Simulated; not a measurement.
Reactions of C2H5ClSi (`[SiH3]C=CCl`).

Program: an electronic-structure code. Geometries: PBE0-D4/def2-TZVP. ΔE: electronic, gas phase. CCSD(T)/CBS adds triple-zeta CCSD(T) − MP2 to the extrapolated MP2 energy (def2 sets, frozen cores). This one scheme is used for every species, atoms too. Double bonds are as drawn, so ΔE can hold a change between cis and trans. Functionals use def2-TZVPP. No spin–orbit coupling; open shells (•) take unrestricted orbitals. Spin–orbit coupling would lower the free atoms: a little for C, Cl, Si. One conformer a species, not always the lowest.

| reaction | CCSD/CBS(def2) (kcal/mol) | PBE0-D4 (kcal/mol) | r2SCAN-D4 (kcal/mol) | CCSD(T)/CBS(def2) (kcal/mol) |
| --- | --- | --- | --- | --- |
| `[SiH3]/C=C/Cl` + `O[Si]1(Cl)CO1` → `[SiH3]O[Si]1(Cl)CO1` + `C=CCl` | -24.2 | -20.9 | -22.0 | -23.3 |
| `[SiH3]/C=C/Cl` → 2 C• + Cl• + 5 H• + Si• | 743.2 | 757.0 | 757.7 | 754.7 |
| `[SiH3]/C=C/Cl` + H₂ → `C=CCl` + SiH₄ | -4.7 | -3.6 | -2.8 | -3.5 |
| `[SiH3]/C=C/Cl` → `Cl[SiH]1CC1` | -26.0 | -28.5 | -27.7 | -25.6 |
| `[SiH3]/C=C/Cl` + `CC(C)=N` → `CC(C)=N[SiH3]` + `C=CCl` | -5.2 | -4.6 | -5.4 | -5.1 |
| `[SiH3]/C=C/Cl` + `[CH3][Al]([OH])[SiH3]` → `[CH3][Al]([SiH3])[O][SiH3]` + `C=CCl` | -25.6 | -22.5 | -23.7 | -24.6 |
| `[SiH3]/C=C/Cl` + `OC(F)=C(F)F` → `O[SiH2]/C=C/Cl` + `FC=C(F)F` | -39.5 | -35.0 | -36.4 | -39.0 |
| `[SiH3]/C=C/Cl` → `ClC1C[SiH2]1` | 12.8 | 9.5 | 11.2 | 12.6 |
| `[SiH3]/C=C/Cl` → `CC[Si]Cl` | -24.0 | -24.5 | -21.4 | -23.3 |
| `[SiH3]/C=C/Cl` → `C=CCl` + `[SiH2]` | 56.4 | 60.5 | 62.7 | 57.7 |

Largest T1 diagnostic: 0.014, for `[SiH2]`.

Wall-clock times of runs on species here (2 to 14 atoms): PBE0-D4/def2-TZVPP single point (17 runs), 0.05 to 7 s each; r2SCAN-D4/def2-TZVPP single point (17 runs), 0.2 to 10 s each; CCSD(T)/def2-TZVPP single point (17 runs), 0.1 s to 8.2 min each; PBE0-D4/def2-TZVP vibrational analysis (14 runs), 0.15 s to 4.8 min each. They ran on 2 to 4 threads of various Arm Neoverse and Intel Xeon processors (where recorded). Some hosts were shared, and the program was a development build.
